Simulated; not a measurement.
```yaml
crystal:
  periodic: [false, false, false]
  atoms:
    - {symbol: C, position_ang: [-0.072139, 0.545779, -0.078577]}
    - {symbol: B, position_ang: [0.301199, -0.972077, -0.038917]}
    - {symbol: F, position_ang: [1.231090, -1.255781, 0.501149]}
    - {symbol: I, position_ang: [-1.282446, -2.127410, -0.793265]}
    - {symbol: H, position_ang: [-0.337223, 1.192269, -0.683425]}
    - {symbol: H, position_ang: [-0.627994, 0.993187, 0.443702]}
    - {symbol: H, position_ang: [1.091093, 1.244710, 0.295774]}
basis:
  gaussian: {orbitals: def2-SVPD, fitting: {mean_field: cc-pVTZ-jkfit}}
hamiltonian: {xc: {name: PBEsol}, dispersion: d3bj}
scf: {lower_state_search: full}
output: {forces: true}
```

```sh
$ dft run in.yaml --threads 2 --pin off --events-out ev --progress --plain --max-ram 32768MiB --backend cpu
```

Output, abridged:

```
Functional definition: PBEsol
Error: <dir> the basis set cc-pVTZ-JKFIT has no functions for I
```
